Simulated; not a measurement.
A set of 12 reactions (redistribution), with CCSD(T)/CBS values in kJ/mol:

| reaction | ΔE |
| --- | --- |
| `CO[Si](O)(Cl)Cl` + `C[S][Cd][N](C)C` → `CO[Si](Cl)(Cl)N(C)C` + `C[S][Cd][OH]` | 6.2 |
| `C=[N][SnH2][CH3]` + `OC1=N[SiH]1O` → `C=[N][SnH]([CH3])[OH]` + `O[SiH]1C=N1` | -41.3 |
| `[CH3][Al]([NH2])[SiH2]F` + `BCBN` → `BCB[SiH2]F` + `[CH3][Al]([NH2])[NH2]` | 66.4 |
| `FB(F)B(F)F` + `C#CN[SiH3]` → `FB(F)N[SiH3]` + `C#CB(F)F` | -237.1 |
| `O[SiH2]S[SiH](Cl)Cl` + `C[BH][ZnH]` → `O[SiH2][BH][ZnH]` + `CS[SiH](Cl)Cl` | 137.3 |
| `NB(F)Cl` + `O[CH2][ZnH]` → `NB(O)F` + `Cl[CH2][ZnH]` | -85.8 |
| `O[SiH2]S[SiH](Cl)Cl` + `C[SiH3]` → `O[SiH2][SiH3]` + `CS[SiH](Cl)Cl` | 137.1 |
| `[SiH3][SiH2][GeH3]` + `CN[BH][GeH3]` → `CNB[SiH3]` + `[GeH3][SiH2][GeH3]` | -5.0 |
| `[SiH3][CH2][GeH2][Cl]` + `F[Si](F)(Cl)S[SiH2]Cl` → `F[Si](F)(Cl)[S][GeH2][Cl]` + `[SiH3]C[SiH2]Cl` | 1.0 |
| `C[O][W](=[NH])(=[NH])[O]C` + `OB(O)Br` → `C[O][W](=[NH])(=[NH])[OH]` + `COB(O)Br` | 2.1 |
| `COB(S)Cl` + `[CH3][Ti]([Cl])([Cl])[Cl]` → `COB(C)S` + `[Cl][Ti]([Cl])([Cl])[Cl]` | -86.0 |
| `[CH3][Zr]([NH2])([OH])[OH]` + `O[Si]Cl` → `[CH3][Zr]([OH])([OH])[OH]` + `N[Si]Cl` | -37.6 |

Computed with an electronic-structure code on PBE0-D4/def2-TZVP structures; ΔE is electronic, products minus reactants. CCSD(T)/CBS adds triple-zeta CCSD(T) − MP2 to the extrapolated MP2 energy (def2 sets, frozen cores). This one scheme is used for every species. Functionals use def2-TZVPP. def2 core potentials past Kr. For Br, Cd, Ge, Sn, Ti, W, Zr outer-core shells are correlated without core-valence functions, which leaves a few kJ/mol of doubt a bond. Scalar relativity is left out up to krypton. Each species was taken in one conformer, which may not be the lowest.

(1) Give the mean, mean absolute and largest difference (level minus CCSD(T)/CBS, kJ/mol) for: PBE-D4, r2SCAN-D4, PBE0-D4, ωB97M-V, PBE, r2SCAN, PBE0, HF/def2-TZVPP, MP2/def2-TZVPP, MP2/def2-QZVPP, SCS-MP2/def2-QZVPP, HF/CBS(def2), MP2/CBS(def2), CCSD/CBS(def2). (An estimate is asked.)

The largest T1 diagnostic in the set is 0.025, for `[Cl][Ti]([Cl])([Cl])[Cl]` (customary mark 0.02).

CCSD(T)/CBS is a level of theory with its own doubt, and the functionals carry their triple-zeta basis error, so these figures describe this set and don't rank the functionals.

## Answers

(1) Computed: 
| level | mean | mean absolute | largest |
| --- | --- | --- | --- |
| PBE-D4 | 4.3 | 9.9 | 24.9 |
| r2SCAN-D4 | 2.1 | 5.4 | 19.1 |
| PBE0-D4 | 3.9 | 6.9 | 24.7 |
| ωB97M-V | 2.9 | 4.3 | 15.0 |
| PBE | 4.1 | 11.1 | 25.6 |
| r2SCAN | 2.0 | 5.6 | 19.3 |
| PBE0 | 3.7 | 8.0 | 25.4 |
| HF/def2-TZVPP | -0.5 | 7.6 | 16.5 |
| MP2/def2-TZVPP | 2.1 | 4.8 | -10.2 |
| MP2/def2-QZVPP | 1.0 | 3.9 | 11.1 |
| SCS-MP2/def2-QZVPP | 0.3 | 2.0 | 4.8 |
| HF/CBS(def2) | -1.2 | 7.3 | 14.2 |
| MP2/CBS(def2) | 0.6 | 3.8 | 11.7 |
| CCSD/CBS(def2) | 0.4 | 2.1 | 14.3 |

Wall-clock times of runs on species here (4 to 17 atoms): PBE-D4/def2-TZVPP single point (46 runs), 0.75 to 10 s each on 2 to 4 threads, plus one NVIDIA H100 GPU for 8 of the runs; B97M-V/def2-TZVPP single point (35 runs), 2.4 to 22 s each on 2 to 4 threads, plus one NVIDIA H100 GPU for 4 of the runs; PBE0-D4/def2-TZVP relaxation (46 runs), 2.9 s to 2.6 min each on 2 to 4 threads, plus one NVIDIA H100 GPU for 9 of the runs; PBE0-D4/def2-TZVP vibrational analysis (34 runs), 18 s to 8.4 min each on 2 to 4 threads, plus one NVIDIA H100 GPU for 3 of the runs. They ran on various AMD EPYC, Arm Neoverse and Intel Xeon processors (where recorded). Some hosts and some GPUs were shared, and the program was a development build.
